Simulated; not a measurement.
Results of a calculation; reference values are marked as such.
Mt I, 109 electrons, occupied as [Rn] 5f14 6d7 7s2 (a chosen configuration; the ground configuration is not known). Code: a radial shooting solver on a logarithmic mesh with Libxc functionals. Model: scalar-relativistic Kohn-Sham, LDA (Slater exchange, Perdew-Zunger correlation), spin-unpolarised, spherical densities, point nucleus.

Normalised radial functions P(r) = r R(r), r in bohr:

r              5p       6p       6d
0.001743   0.0280   0.0120   0.0001
0.002862   0.0585   0.0251   0.0003
0.0047     0.1185   0.0507   0.0012
0.00778    0.2282   0.0977   0.0041
0.01278    0.3863   0.1653   0.0135
0.02098    0.5142   0.2196   0.0403
0.03445    0.3647   0.1544   0.1002
0.05703   -0.2835  -0.1240   0.1776
0.09365   -0.6823  -0.2873   0.1345
0.1538     0.3851   0.1807  -0.1431
0.2525     0.7855   0.2863  -0.1965
0.418     -1.2552  -0.5574   0.2986
0.6865    -1.2497   0.1703   0.1393
1.127     -0.1973   1.0736  -0.6222
1.851     -0.0044   0.5275  -0.7422
3.064     0.0000   0.0662  -0.3751
5.032     0.0000   0.0017  -0.0973
8.263     0.0000   0.0000  -0.0100
13.57      0.0000   0.0000  -0.0002

5p: eigenvalue -428.41 eV, 3 radial nodes at r = 0.0474, 0.135, 0.313 bohr, <r> = 0.551 bohr, 90 % of the charge inside 0.780 bohr. 6p: eigenvalue -50.837 eV, 4 radial nodes at r = 0.0471, 0.133, 0.299, 0.647 bohr, <r> = 1.26 bohr, 90 % of the charge inside 1.80 bohr. 6d: eigenvalue -6.081 eV, 3 radial nodes at r = 0.123, 0.315, 0.752 bohr, <r> = 1.99 bohr, 90 % of the charge inside 3.09 bohr.

Time and hardware: the run behind this took 0.25 s on one thread (processor not recorded).
